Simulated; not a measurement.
Reactions of `F[SiH2]C1CO1`.

Computed with an electronic-structure code on PBE0-D4/def2-TZVP structures; ΔE is electronic, products minus reactants. CCSD(T)/CBS is the MP2 limit (def2-TZVPP, def2-QZVPP) plus CCSD(T) − MP2 in def2-TZVPP, frozen cores. This one scheme is used for every species. Elements past krypton have def2 core potentials. For I outer-core shells are correlated without core-valence functions, which leaves a few kJ/mol of doubt a bond. Each species was taken in one conformer, which may not be the lowest.

Question: Order these by ΔE at CCSD(T)/CBS, lowest first. (Estimate.)
A. `F[SiH2]C1CO1` + HCl → `F[SiH2]Cl` + `C1CO1`
B. `F[SiH2]C1CO1` + `NCF` → `FCN[SiH2]F` + `C1CO1`
C. `F[SiH2]C1CO1` + `CC(O)F` → `CC(O)(F)[SiH2]F` + `C1CO1`
D. `F[SiH2]C1CO1` + HI → `F[SiH2]I` + `C1CO1`
E. `F[SiH2]C1CO1` + `[SiH3]S` → `[SiH3]SC1CO1` + `F[SiH3]`
F. `F[SiH2]C1CO1` + `O[SiH2]F` → `F[SiH2]O[SiH2]F` + `C1CO1`

Answer: F (-31.7 kcal/mol), A (-25.7 kcal/mol), D (-21.9 kcal/mol), B (-16.2 kcal/mol), C (+6.1 kcal/mol), E (+8.6 kcal/mol).

Largest T1 diagnostic: 0.012, for `[SiH3]SC1CO1`.

Wall times of runs on species here: PBE0-D4/def2-TZVP vibrational analysis (11 runs), 1.5 s to 3.9 min each. They ran on 2 to 4 threads of various AMD EPYC, Arm Neoverse and Intel Xeon processors (where recorded). Some shared hosts; development build.
